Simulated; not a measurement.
A set of 12 reactions (redistribution), with CCSD(T)/CBS values in kJ/mol:

| reaction | ΔE |
| --- | --- |
| `CC1OB1O` + `BS[SiH3]` → `CC1BO1` + `OBS[SiH3]` | -9.6 |
| `C[CH2][Cd][Cl]` + `F[Si]O[SiH3]` → `[F][Cd][Cl]` + `CC[Si]O[SiH3]` | 158.9 |
| `CC(C)O[SiH](F)F` + `O[CH](F)[GeH2][F]` → `OC(F)[SiH](F)F` + `CC(C)[O][GeH2][F]` | 69.5 |
| `[CH3][Sn][OH]` + `COB(N)N` → `C[O][Sn][OH]` + `CB(N)N` | -0.6 |
| `[CH3][Sb]([CH3])[SiH3]` + `B[SiH2]Cl` → `[BH2][Sb]([CH3])[CH3]` + `[SiH3][SiH2]Cl` | 6.8 |
| `OCBBr` + `CB[SiH2]Cl` → `Cl[SiH2]BBr` + `CBCO` | 3.5 |
| `[CH3][AlH][SiH2]Cl` + `[CH3][Al]([OH])[F]` → `[CH3][AlH][SiH3]` + `[OH][Al]([F])[CH2]Cl` | 170.1 |
| `[CH3][Sn][OH]` + `N=[C](N)[GeH3]` → `[NH2][Sn][OH]` + `C[C](=N)[GeH3]` | -63.2 |
| `C[SiH](F)BS` + `C[S][GeH3]` → `C[SiH](F)[GeH3]` + `CSBS` | -62.5 |
| `BN([SiH3])[SiH2]F` + `CO[SiH3]` → `BN([SiH3])[SiH3]` + `FCO[SiH3]` | 199.0 |
| `[NH2][Ga]([F])[Cl]` + `C[SiH2][SiH](N)O` → `[NH2][Ga]([NH2])[Cl]` + `C[SiH2][SiH](O)F` | -47.6 |
| `[CH3][Al]([Cl])[Cl]` + `O[BH][GaH2]` → `[CH3][Al]([Cl])[GaH2]` + `OBCl` | 21.1 |

Program: an electronic-structure code. Geometries: PBE0-D4/def2-TZVP. ΔE: electronic, gas phase. CBS: MP2 limit from def2 TZ/QZ plus the TZ coupled-cluster correction, frozen cores. This one scheme is used for every species. Functionals use def2-TZVPP. B3LYP here is the variant with VWN-RPA as its local correlation; programs differ in this. Elements past krypton have def2 core potentials. For Br, Cd, Ga, Ge, Sb, Sn outer-core shells are correlated without core-valence functions, which leaves a few kJ/mol of doubt a bond. Scalar relativity is left out up to krypton. Each species was taken in one conformer, which may not be the lowest. Close contacts that the SMILES don't draw, and that count in the energies: Cl···Al 2.59 Å in `[OH][Al]([F])[CH2]Cl`.

(1) Give the mean, mean absolute and largest difference (level minus CCSD(T)/CBS, kJ/mol) for: r2SCAN-D4, PBE0-D4, ωB97M-V, B2PLYP, PBE, r2SCAN, PBE0, B3LYP, HF/def2-TZVPP, MP2/def2-TZVPP, CCSD(T)/def2-TZVPP, HF/def2-QZVPP, HF/CBS(def2), CCSD/CBS(def2). (Best estimate.)

The largest T1 diagnostic in the set is 0.017, for `C[O][Sn][OH]` (customary mark 0.02).

CCSD(T)/CBS is a level of theory with its own doubt, and the functionals carry their triple-zeta basis error, so these figures describe this set and don't rank the functionals.

Results:

(1) The program gave:
```json
{"level": "r2SCAN-D4", "mean": "-0.1", "mean absolute": "4.2", "largest": "11.2"}
{"level": "PBE0-D4", "mean": "-0.2", "mean absolute": "5.2", "largest": "14.9"}
{"level": "ωB97M-V", "mean": "1.5", "mean absolute": "3.2", "largest": "8.5"}
{"level": "B2PLYP", "mean": "1.3", "mean absolute": "3.3", "largest": "12.5"}
{"level": "PBE", "mean": "-2.7", "mean absolute": "8.2", "largest": "-20.0"}
{"level": "r2SCAN", "mean": "0.0", "mean absolute": "4.4", "largest": "11.3"}
{"level": "PBE0", "mean": "0.0", "mean absolute": "5.6", "largest": "15.1"}
{"level": "B3LYP", "mean": "0.9", "mean absolute": "4.1", "largest": "10.7"}
{"level": "HF/def2-TZVPP", "mean": "4.2", "mean absolute": "6.2", "largest": "16.3"}
{"level": "MP2/def2-TZVPP", "mean": "3.3", "mean absolute": "4.3", "largest": "24.9"}
{"level": "CCSD(T)/def2-TZVPP", "mean": "0.9", "mean absolute": "3.9", "largest": "9.8"}
{"level": "HF/def2-QZVPP", "mean": "4.0", "mean absolute": "6.2", "largest": "15.2"}
{"level": "HF/CBS(def2)", "mean": "4.0", "mean absolute": "6.3", "largest": "15.1"}
{"level": "CCSD/CBS(def2)", "mean": "1.0", "mean absolute": "1.6", "largest": "2.7"}
```

Wall-clock times of runs on species here (3 to 15 atoms): PBE0-D4/def2-TZVPP single point (47 runs), 0.95 to 14 s each on 2 to 4 threads, plus one NVIDIA H100 GPU for one of the runs; B97M-V/def2-TZVPP single point (39 runs), 2.3 to 34 s each on 2 to 4 threads; wB97M-V/def2-TZVPP single point (47 runs), 2.8 to 54 s each on 2 to 4 threads, plus one NVIDIA H100 GPU for one of the runs; CCSD(T)/def2-QZVPP single point (4 runs), 9 s to 4.8 min each on 2 threads, plus one NVIDIA H100 GPU for 3 of the runs; PBE0-D4/def2-TZVP relaxation (47 runs), 7.5 s to 7.7 min each on 2 to 4 threads, plus one NVIDIA H100 GPU for 3 of the runs; PBE0-D4/def2-TZVP vibrational analysis (39 runs), 26 s to 6.4 min each on 2 to 4 threads, plus one NVIDIA H100 GPU for 2 of the runs. They ran on various AMD EPYC, Arm Neoverse and Intel Xeon processors (where recorded). Some hosts and some GPUs were shared with other jobs. The program was a development build.
